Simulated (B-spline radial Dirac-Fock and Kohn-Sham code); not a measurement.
What relativity does to the binding energies of Mt⁸⁷⁺

System: Mt⁸⁷⁺, configuration [Ar] 3d4 (predicted ground configuration).

Both columns are ΔSCF binding energies of the configuration average from an atomic code on a B-spline grid: non-relativistic Hartree-Fock with a point nucleus, and Dirac-Fock with a finite nucleus and the Coulomb interaction alone, averaged over the two j levels with weights 2j+1.

```tsv
shell	Hartree-Fock (eV)	Dirac-Fock (eV)	shift (eV)	shift (%)
1s	151202.3	186678.8	+35476.48	+23.46
2s	33297.2	43753.9	+10456.68	+31.40
2p	32629.4	36494.9	+3865.50	+11.85
3s	13512.4	16643.5	+3131.14	+23.17
3p	13208.8	14568.6	+1359.81	+10.29
3d	12757.9	12955.1	+197.18	+1.55
```

Relativity binds 1s, 2s, 2p, 3s, 3p, 3d more strongly, among those listed most of all 2s in relative terms.

Values without a named source are computed, but for edge energies of neutral atoms, which are taken from tables.
